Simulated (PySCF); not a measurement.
PySCF input file for Al2(mu-H)2(Cl)4 (Al2Cl4H2), SMILES [Cl][AlH][Cl].[Cl][AlH][Cl] (of the two monomers; the molecule is their bridged dimer), neutral, multiplicity 1, C-PCM-PBE0/def2-SVP. Coordinates come from a PBE0-D3(BJ)/def2-SVP optimisation. The isomer is the one that the SMILES or the coordinates give; other isomers of the formula were not compared.

```python
import numpy as np
from pyscf import gto, scf, dft
from pyscf.solvent import pcm

mol = gto.M(
    atom='''
    Al    0.00000000   -0.00000000    1.27794292
    Al    0.00000000    0.00000000   -1.27794292
    H    -1.16815567    0.00000000    0.00000000
    Cl    0.00000000    1.84561948    2.24574214
    Cl    0.00000000   -1.84561951    2.24574210
    H     1.16815567    0.00000000    0.00000000
    Cl    0.00000000    1.84561951   -2.24574210
    Cl    0.00000000   -1.84561948   -2.24574214
    ''',
    basis='def2-SVP',
    charge=0,
    spin=0,
    max_memory=1600,
    verbose=3,
)
mf = dft.RKS(mol, xc='pbe0').density_fit(auxbasis='def2-universal-jkfit')
mf.grids.level = 3
mf.conv_tol = 1e-9
mf.max_cycle = 100
mf.kernel()
res = {}
for name, eps in {'water': 78.355, 'cyclohexanone': 15.619, 'acetonitrile': 35.688}.items():
    s = mf.PCM()
    s.with_solvent.method, s.with_solvent.eps, s.with_solvent.lebedev_order = 'C-PCM', eps, 29
    s.kernel(mf.make_rdm1())
    res[name] = (s.e_tot, eps, s.dip_moment(), s.mo_energy, s.converged)
    print(f'{name}: electrostatic solvation free energy {(s.e_tot - mf.e_tot) * 627.509474:.3f} kcal/mol')
```

It prints:

```
converged SCF energy = -2325.60057107796

WARN: PCM is an experimental feature. It is still in testing.
Features and APIs may be changed in the future.

converged SCF energy = -2325.61289042197
Dipole moment(X, Y, Z, Debye):  0.00000,  0.00000, -0.00000
water: electrostatic solvation free energy -7.731 kcal/mol

WARN: PCM is an experimental feature. It is still in testing.
Features and APIs may be changed in the future.

converged SCF energy = -2325.61214621695
Dipole moment(X, Y, Z, Debye): -0.00000,  0.00000,  0.00000
cyclohexanone: electrostatic solvation free energy -7.264 kcal/mol

WARN: PCM is an experimental feature. It is still in testing.
Features and APIs may be changed in the future.

converged SCF energy = -2325.61266746504
Dipole moment(X, Y, Z, Debye):  0.00000, -0.00000,  0.00000
acetonitrile: electrostatic solvation free energy -7.591 kcal/mol
```

The run converged.
